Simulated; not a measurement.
Calculated with an electronic-structure code (gas phase, PBE0-D4/def2-TZVP geometries, no zero-point term in ΔE). CBS: MP2 limit from def2 TZ/QZ plus the TZ coupled-cluster correction, frozen cores. This one scheme is used for every species. Functionals use def2-TZVPP. For Ga outer-core shells are correlated without core-valence functions, which leaves a few kJ/mol of doubt a bond. Scalar relativity is left out up to krypton.

Reaction (redistribution): `C#[C][Al]([F])[F]` + `[F][GaH2]` → `[F][Al]([F])[F]` + `C#[C][GaH2]`

CCSD(T)/CBS gives -14.2 kcal/mol.

Question: Another level gave -12.5 kcal/mol. Which?
A. r2SCAN0-D4/def2-TZVPP
B. CCSD/def2-TZVPP
C. PBE/def2-TZVPP
D. r2SCAN/def2-TZVPP

Answer: A. r2SCAN0-D4 -12.5, r2SCAN -11.5, PBE -10.4, CCSD/def2-TZVPP -13.7 kcal/mol.

Largest T1 diagnostic among the species: 0.014.

Leaving LDA and LC-ωPBE aside and taking each functional with its dispersion term where it has one, the values, not all of them listed here, spread over 2.7 kcal/mol, from PBE-QIDH to BLYP-D4. LDA lies −1.1 kcal/mol from PBE without D4. At CCSD(T), def2-SVP lies +3.5 kcal/mol from the extrapolated value and def2-TZVPP +0.7 kcal/mol. From BLYP to BHLYP (50 % exact exchange), in def2-TZVPP and without D4, ΔE moves by −2.0 kcal/mol.

CCSD(T)/CBS has its own doubt, a few kJ/mol and more with outer-core shells, so smaller differences from it don't rank the levels.

Wall-clock times of runs on species here (4 to 6 atoms): LC-wPBE/def2-TZVPP single point (3 runs), 0.4 to 1.9 s each; CCSD(T)/def2-SVP single point (4 runs), 0.35 to 2.4 s each; PBE0-D4/def2-TZVP relaxation (4 runs), 1.9 to 24 s each; PBE0-D4/def2-TZVP vibrational analysis (3 runs), 25 to 80 s each. They ran on 2 to 4 threads of AMD EPYC 9R45 or Arm Neoverse V2 (where recorded). Some hosts were shared with other jobs. The program was a development build.
